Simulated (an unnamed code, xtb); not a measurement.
## CH5ClSi2+: which of two conformers lies lower

Structure a is the doublet with the links of `C[SiH][SiH+]Cl` and structure b is the doublet with the links of `C[SiH][SiH+]Cl`. Both are isolated ions in the gas phase, relaxed with PBE0-D3(BJ)/def2-SVP.

a (Å):

| atom | x (Å) | y (Å) | z (Å) |
| --- | --- | --- | --- |
| C | 0.0384 | 0.0240 | -1.6416 |
| Cl | -2.4487 | -2.7249 | 0.1364 |
| Si | -0.0195 | -0.0379 | 0.1972 |
| Si | -1.3380 | -1.4936 | 1.2661 |
| H | 1.0719 | -0.1567 | -1.9833 |
| H | -0.6304 | -0.7254 | -2.0881 |
| H | -0.2574 | 1.0301 | -1.9850 |
| H | 0.7869 | 0.8567 | 1.0617 |
| H | -1.4771 | -1.6463 | 2.7312 |

b (Å):

```yaml
atoms:
  - { symbol: C, position_ang: [-0.0769, 2.2490, -0.4516] }
  - { symbol: Cl, position_ang: [-2.4574, -2.2951, -1.9134] }
  - { symbol: Si, position_ang: [-1.1810, 1.0625, -1.3275] }
  - { symbol: Si, position_ang: [-1.2013, -1.1285, -0.8772] }
  - { symbol: H, position_ang: [0.5542, 1.7577, 0.3022] }
  - { symbol: H, position_ang: [0.5676, 2.7562, -1.1901] }
  - { symbol: H, position_ang: [-0.6932, 3.0221, 0.0389] }
  - { symbol: H, position_ang: [-2.1233, 1.4952, -2.3863] }
  - { symbol: H, position_ang: [-0.3602, -1.8114, 0.1315] }
```

Energies in hartree; the thermal terms are from PBE0-D3(BJ)/def2-SVP harmonic frequencies (ideal gas, rigid rotor, one conformer each, 298.15 K, 1 atm) and include the zero-point energy:

```
                               a            b
E, CCSD(T)/def2-SVP  −1078.042297  −1078.041682
    E, MP2/def2-SVP  −1077.971043  −1077.970371
  E, MP2/def2-TZVPP  −1078.509162  −1078.508645
  zero-point energy      0.055021      0.054953
       H(298 K) − E      0.063167      0.063180
       G(298 K) − E      0.022177      0.022109
```

Task: Correct the CCSD(T) difference for the basis set by the MP2 change, then work out ΔE, ΔE₀, ΔH and ΔG for a → b in kcal/mol (1 Eh = 627.51 kcal/mol) and the equilibrium ratio [b]/[a].

Result: 1. Differences b − a: CCSD(T) +0.000615, MP2 in the small set +0.000672, MP2 in the large set +0.000517 Eh.
2. ΔE = +0.000615 + (+0.000517 − (+0.000672)) = +0.000460 Eh = +0.29 kcal/mol.
3. ΔE₀ = ΔE + ΔZPE = +0.000460 + (−0.000068) Eh = +0.25 kcal/mol.
4. ΔH = ΔE + (+0.000013) Eh = +0.30 kcal/mol.
5. ΔG = ΔE + (−0.000068) Eh = +0.25 kcal/mol, so ΔS = (ΔH − ΔG)/T = +0.7 J/(mol K).
6. kT = 0.9442 mEh, so K = [b]/[a] = exp(−ΔG/kT) = exp(−0.42) ≈ 0.66.

The two are too close for this level to say which is favoured. An error of 1 kcal/mol in ΔG would change K by a factor of 5.4. Mirror images and further conformers aren't counted.

Other levels gave ΔE = +0.5 (PBE0-D3(BJ)/def2-SVP); +0.3 (HF/def2-SVP); +0.4 (MP2/def2-SVP); +0.4 (CCSD(T)/def2-SVP) kcal/mol. Open shells are spin-unrestricted. The correlated steps freeze 16 core orbitals. Programs: unnamed code.

Hardware: 14 runs behind this (inputs of 9 atoms), on 2 threads of Intel Xeon 6975P-C (Granite Rapids). The unnamed code was a development build.
